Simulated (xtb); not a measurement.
xtb was given this input:
```
$ xtb mol.xyz --gfn 2 --json

# file mol.xyz
3

Ge     0.00153259    -0.00969248     1.22657057
I      1.01567043    -1.73555606    -0.38529276
I     -1.01659577     1.74140812    -0.35527815
```

Question: What does this run give for the partial charges in atom order, total energy, dipole moment?

Answer: 
partial charges in atom order: Ge1 0.36, I2 -0.18, I3 -0.18
total energy: -9.6959 Eh
dipole moment: 7.07 D
